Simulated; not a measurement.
Reaction (formal exchange of groups at the Se–C bond): `B[Se]C(C)O` + `C=C` → `B[Se]C=C` + `CCO`

Computed with an electronic-structure code on PBE0-D4/def2-TZVP structures; ΔE is electronic, products minus reactants. CBS: MP2 limit from def2 TZ/QZ plus the TZ coupled-cluster correction, frozen cores. This one scheme is used for every species. Functionals use def2-TZVPP. B3LYP here is the variant with VWN-RPA as its local correlation; programs differ in this. For Se outer-core shells are correlated without core-valence functions, which leaves a few kJ/mol of doubt a bond. Scalar relativity is left out up to krypton. One conformer a species, not always the lowest.

```
             level  ΔE (kcal/mol)  difference from CCSD(T)/CBS
            PBE-D4            1.4                         -0.4
         r2SCAN-D4            1.5                         -0.3
           PBE0-D4            1.0                         -0.8
          B3LYP-D4            1.3                         -0.5
           ωB97X-V            1.1                         -0.7
            B2PLYP            0.7                         -1.1
               PBE            0.8                         -1.0
              PBE0            0.4                         -1.4
             B3LYP            0.4                         -1.4
    MP2/def2-TZVPP            1.1                         -0.7
   CCSD/def2-TZVPP            1.0                         -0.8
CCSD(T)/def2-TZVPP            1.4                         -0.4
     HF/def2-QZVPP           -0.5                         -2.3
    MP2/def2-QZVPP            1.4                         -0.4
SCS-MP2/def2-QZVPP            1.0                         -0.8
    CCSD/CBS(def2)            1.4                         -0.4
       CCSD(T)/CBS            1.8                            0
```

Largest T1 diagnostic among the species: 0.013.

The D4 term adds +0.9 kcal/mol with B3LYP and +0.5 kcal/mol with PBE0; it sums over pairs of atoms, weighted by their polarisabilities, and B3LYP, whose exchange is more repulsive, gets the larger term. In def2-TZVPP, CCSD(T) changes the Hartree–Fock value by +1.7 kcal/mol (the triples alone add +0.4 kcal/mol) and MP2 changes it by +1.5 kcal/mol.

CCSD(T)/CBS has its own doubt, a few kJ/mol and more with outer-core shells, so smaller differences from it don't rank the levels.

Wall times of runs on species here (6 to 12 atoms): PBE-D4/def2-TZVPP single point (4 runs), 0.65 to 3.3 s each on 2 to 4 threads; B3LYP-D4/def2-TZVPP single point (4 runs), 0.85 to 6.5 s each on 2 to 4 threads; CCSD(T)/def2-QZVPP single point, 7 s on one NVIDIA H100 GPU, with 2 threads; wB97X-V/def2-TZVPP single point (4 runs), 1.5 to 11 s each on 2 to 4 threads; MP2/def2-QZVPP single point (3 runs), 15 to 34 s each on 2 to 4 threads; CCSD(T)/def2-TZVPP single point (4 runs), 2.7 s to 5.7 min each on 2 to 4 threads. They ran on various AMD EPYC and Arm Neoverse processors (where recorded). Some hosts and some GPUs were shared, so the times are rough. The program was a development build.
